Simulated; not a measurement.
Values are calculated unless marked as measured or tabulated.
Kr2+, configuration [Ar] 3d10 4s2 4p4.

Code: a radial shooting solver on a logarithmic mesh with Libxc functionals. Model: scalar-relativistic Kohn-Sham, r2SCAN, spin-polarised, spherical densities, finite nucleus; open shells are filled with parallel spins first; meta-GGA in the generalised Kohn-Sham scheme; Fermi nuclear charge, rms radius 4.1884 fm.

Energy parts (eV):
part                       energy
total                  -75900.584
kinetic                 77641.144
electron-nucleus      -182227.077
Hartree                 31301.309
exchange-correlation    -2615.960

Orbitals (lengths in bohr, moments of r in powers of bohr; <r^-3> diverges for s and p1/2; r(90%) holds 90 % of the orbital's charge):
\begin{tabular}{lrrrrrr}
orbital & occ. & eigenvalue (eV) & r(90%) & <1/r> & <r^-3> & <r^2> \\ \hline
1s up & 1 & -14220.52 & 0.0742 & 36.76 & - & 0.002320 \\
1s down & 1 & -14220.26 & 0.0742 & 36.76 & - & 0.002320 \\
2s up & 1 & -1904.757 & 0.283 & 8.181 & - & 0.03964 \\
2s down & 1 & -1904.704 & 0.283 & 8.180 & - & 0.03964 \\
2p up & 3 & -1684.971 & 0.261 & 7.985 & 1496 & 0.03137 \\
2p down & 3 & -1684.771 & 0.261 & 7.984 & 1496 & 0.03137 \\
3s up & 1 & -296.0566 & 0.786 & 2.707 & - & 0.3215 \\
3s down & 1 & -295.8324 & 0.786 & 2.706 & - & 0.3215 \\
3p up & 3 & -225.2204 & 0.822 & 2.550 & 222.2 & 0.3406 \\
3p down & 3 & -224.9471 & 0.821 & 2.549 & 222.0 & 0.3402 \\
3d up & 5 & -108.4642 & 0.908 & 2.271 & 26.87 & 0.3798 \\
3d down & 5 & -108.1037 & 0.904 & 2.275 & 26.94 & 0.3766 \\
4s up & 1 & -48.1622 & 2.21 & 0.8811 & - & 2.572 \\
4s down & 1 & -45.4395 & 2.22 & 0.8810 & - & 2.594 \\
4p up & 3 & -32.4594 & 2.56 & 0.7594 & 22.53 & 3.398 \\
4p down & 1 & -29.8459 & 2.60 & 0.7536 & 22.24 & 3.483 \\
\end{tabular}

The highest occupied level is 4p down at -29.846 eV. For comparison, the ionisation energy in NIST's Atomic Spectra Database is 35.84 eV (measured). In exact Kohn-Sham theory the highest level is minus the ionisation energy, but local and semilocal functionals leave it too shallow, through self-interaction and a potential that decays too fast; potentials with the right tail come closer. The electron density at the nucleus is 5.011e+04 e/bohr^3 (large components only).

The calculation behind this took 0.2 s on one thread of Arm Neoverse N1. The host was shared with other jobs.
